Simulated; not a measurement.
Gas-phase electronic energies from the program, PBE0-D4/def2-TZVP geometries. CCSD(T)/CBS is the MP2 limit (def2-TZVPP, def2-QZVPP) plus CCSD(T) − MP2 in def2-TZVPP, frozen cores. DFT in def2-TZVPP. B3LYP here is the variant with VWN-RPA as its local correlation; programs differ in this. One conformer a species, not always the lowest.

`CCS[SiH2]C` + `CBN` → `CBN[SiH2]C` + `CCS`  (ligand exchange at the Si–S bond)

`CCS[SiH2]C`:

```xyz
15

C    -0.555    2.279   -0.705
C    -1.325    1.319    0.178
S    -0.270    0.288    1.252
Si    0.467   -1.135   -0.152
C     1.361   -2.459    0.810
H     0.085    1.745   -1.410
H    -1.246    2.901   -1.282
H     0.080    2.934   -0.107
H    -1.971    1.863    0.870
H    -1.968    0.661   -0.411
H    -0.687   -1.691   -0.915
H     1.387   -0.511   -1.144
H     2.194   -2.030    1.373
H     0.687   -2.951    1.513
H     1.764   -3.214    0.130
```

`CBN`:

```xyz
9

C     0.981   -0.410    0.504
B    -0.189    0.548    0.088
N    -1.209    0.140   -0.766
H     1.013   -0.522    1.593
H     1.947    0.024    0.226
H     0.921   -1.410    0.064
H    -0.241    1.677    0.499
H    -1.967    0.738   -1.044
H    -1.256   -0.784   -1.163
```

`CBN[SiH2]C`:

Z-matrix (Å, degrees):
```
C
B 1 1.569
H 1 1.096 2 109.5
H 1 1.095 2 110.2 3 115.4
H 1 1.093 2 115.7 3 -122.0
N 2 1.406 1 122.9 3 116.4
H 2 1.204 1 119.6 3 -63.2
Si 6 1.748 2 128.1 1 -0.3
H 6 1.009 2 116.2 1 -179.8
C 8 1.864 6 112.4 2 -70.2
H 8 1.489 6 106.0 2 169.4
H 8 1.487 6 109.9 2 52.1
H 10 1.092 8 110.9 6 60.5
H 10 1.093 8 110.6 6 -179.6
H 10 1.093 8 110.8 6 -59.5
```

`CCS`:

```xyz
9

C    -0.076    0.842   -0.462
C    -0.466   -0.422    0.275
S     0.860   -1.128    1.288
H     0.278    1.605    0.233
H    -0.930    1.244   -1.014
H     0.724    0.646   -1.180
H    -1.268   -0.222    0.990
H    -0.836   -1.187   -0.411
H     1.714   -1.377    0.282
```

(1) Is it downhill or uphill in electronic energy at CCSD(T)/CBS, and by how much? (An estimate is asked.)

(2) What do these levels give: r2SCAN-D4, B3LYP-D4, HF/def2-TZVPP, SCS-MP2/def2-TZVPP, HF/def2-QZVPP, SCS-MP2/def2-QZVPP? (An estimate is asked.)

Largest T1 diagnostic among the species: 0.011.

Answers

(1) The calculation gave: Uphill: ΔE = +15.5 kJ/mol.

(2) The program gave: r2SCAN-D4 20.4, B3LYP-D4 16.1, HF/def2-TZVPP 6.4, SCS-MP2/def2-TZVPP 12.3, HF/def2-QZVPP 5.4, SCS-MP2/def2-QZVPP 13.6 kJ/mol.

In def2-TZVPP, CCSD(T) changes the Hartree–Fock value by +6.5 kJ/mol (the triples alone add +2.1 kJ/mol) and MP2 changes it by +9.8 kJ/mol.

Wall-clock times of runs on species here (9 to 15 atoms): PBE0-D4/def2-TZVPP single point (4 runs), 1.6 to 3.1 s each on 2 to 4 threads, plus one NVIDIA H100 GPU for one of the runs; r2SCAN-D4/def2-TZVPP single point (4 runs), 2.3 to 5 s each on 2 to 4 threads, plus one NVIDIA H100 GPU for one of the runs; PBE0-D4/def2-TZVP relaxation (4 runs), 11 to 34 s each on 2 to 4 threads, plus one NVIDIA H100 GPU for one of the runs; PBE0-D4/def2-TZVP vibrational analysis (3 runs), 50 s to 3.6 min each on 2 to 4 threads. They ran on various AMD EPYC, Arm Neoverse and Intel Xeon processors (where recorded). Some hosts and some GPUs were shared with other jobs. The program was a development build.
